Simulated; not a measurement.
Values are calculated unless marked as measured or tabulated.
Valence configurations of the dubnium ion Db+ (all share [Rn]). Code: a radial shooting solver on a logarithmic mesh with Libxc functionals. Model: scalar-relativistic Kohn-Sham, r2SCAN, spin-polarised, spherical densities, finite nucleus; open shells are filled with parallel spins first (spin-orbit coupling, left out, can overturn this in heavy ions); meta-GGA in the generalised Kohn-Sham scheme; Fermi nuclear charge, rms radius 5.96 fm (estimated from 0.836 A^(1/3) + 0.57 fm). Energies are relative to 5f14 6d2 7s2; eigenvalues in eV for spin up.

valence	E (eV)	moment (Bohr magnetons)	e(5f)	e(6d)	e(7p)	e(7s)
5f14 6d2 7s2	0.000	2	-32.933	-11.309	-	-14.058
5f14 6d3 7s1	0.535	4	-31.135	-10.767	-	-13.995
5f14 6d2 7s1 7p1	5.096	4	-34.720	-12.992	-8.107	-15.765
5f13.5 6d2 7s2 7p0.5	13.946	3	-37.862	-13.342	-7.597	-15.441
5f13.5 6d1.5 7s2 7p1	16.895	3	-39.735	-14.452	-8.402	-16.331
5f13 6d3 7s2	23.107	4	-38.977	-12.975	-	-14.901
5f13 6d2.5 7s2 7p0.5	26.281	4	-40.918	-14.211	-7.700	-15.867
5f13 6d2 7s2 7p1	29.625	4	-42.828	-15.371	-8.511	-16.782
5f13 6d2 7s1 7p2	34.972	6	-44.418	-16.872	-9.640	-18.252
5f13 6d1 7s2 7p2	36.866	4	-46.576	-17.538	-9.894	-18.457

NIST lists [Rn] 5f14 6d2 7s2 as the ground configuration; this level of theory agrees among the configurations tried. The energies are those of spherical high-spin densities, not of single terms.

Run times: 10 timed runs behind this needed 0.27 to 0.31 s of wall time each (median 0.3 s), on one thread (processor not recorded).
